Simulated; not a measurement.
Species: the berkelium ion Bk67+. Configuration: [Ar] 3d10 4s2. Method: Dirac Kohn-Sham, relativistic LDA (MacDonald-Vosko exchange, VWN5 correlation), spin-unpolarised, spherical densities, finite nucleus; Fermi nuclear charge, rms radius 5.82 fm (estimated from 0.836 A^(1/3) + 0.57 fm); computed with a radial shooting solver on a logarithmic mesh with Libxc functionals.

Unscreened Slater integrals over Kohn-Sham orbitals (cm^-1). Large and small components are both included.

| integral | value |
|---|---|
| F0(4s1/2,4s1/2) | 746240 |
| F0(4s1/2,3d5/2) | 926210 |
| G2(4s1/2,3d5/2) | 93700 |
| F0(4s1/2,3d3/2) | 934200 |
| G2(4s1/2,3d3/2) | 91527 |
| F0(4s1/2,3p3/2) | 907130 |
| G1(4s1/2,3p3/2) | 98654 |
| F0(3d5/2,3d5/2) | 1555600 |
| F2(3d5/2,3d5/2) | 802030 |
| F4(3d5/2,3d5/2) | 518280 |
| F0(3d5/2,3d3/2) | 1587500 |
| F2(3d5/2,3d3/2) | 811240 |
| G2(3d5/2,3d3/2) | 783470 |
| G4(3d5/2,3d3/2) | 505870 |
| F0(3d5/2,3p3/2) | 1444300 |
| F2(3d5/2,3p3/2) | 687660 |
| G1(3d5/2,3p3/2) | 720100 |
| G3(3d5/2,3p3/2) | 484030 |
| F0(3d3/2,3d3/2) | 1622400 |
| F2(3d3/2,3d3/2) | 823920 |
| F0(3d3/2,3p3/2) | 1469600 |
| F2(3d3/2,3p3/2) | 683450 |
| G1(3d3/2,3p3/2) | 695450 |
| G3(3d3/2,3p3/2) | 467180 |
| F0(3p3/2,3p3/2) | 1381300 |
| F2(3p3/2,3p3/2) | 682090 |

Run time: the calculation behind this needed 0.06 s of wall time on one thread (processor not recorded).
